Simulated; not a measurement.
Results of a calculation; reference values are marked as such.
All-electron atom: Ce XXXIV in [Ar] 3d7 (the NIST ground configuration).

Code: a radial shooting solver on a logarithmic mesh with Libxc functionals. Model: Dirac Kohn-Sham, relativistic LDA (MacDonald-Vosko exchange, VWN5 correlation), spin-unpolarised, spherical densities, finite nucleus; open shells fill j = l - 1/2 first; Fermi nuclear charge, rms radius 4.8771 fm.

Energy parts (eV):
| part | energy |
|---|---|
| total | -221730.35 |
| kinetic | 238251.49 |
| electron-nucleus | -502651.47 |
| Hartree | 46497.39 |
| exchange-correlation | -3827.75 |

Orbitals (lengths in bohr, moments of r in powers of bohr):
orbital  occ.  eigenvalue (eV)  <1/r>
1s1/2       2        -41415.23  63.09
2s1/2       2        -7802.373  14.94
2p1/2       2        -7462.530  14.92
2p3/2       4        -7016.970  13.53
3s1/2       2        -2630.806  5.622
3p1/2       2        -2490.844  5.551
3p3/2       4        -2394.149  5.201
3d3/2       4        -2159.083  5.082
3d5/2       3        -2137.270  4.993
4s1/2       0        -1284.805  2.788
4p1/2       0        -1226.828  2.737
4p3/2       0        -1194.207  2.618

The highest occupied level is 3d5/2 at -2137.3 eV. Summed over all electrons, <r^2> = 1.196 bohr^2, which gives a Langevin (diamagnetic) susceptibility term of -0.947 x 10^-6 cm^3/mol. The electron density at the nucleus is 3.77e+05 e/bohr^3. The density falls to 0.001 e/bohr^3 at r = 0.84 bohr.

Time and hardware: the calculation behind this took 0.08 s on one thread (processor not recorded).
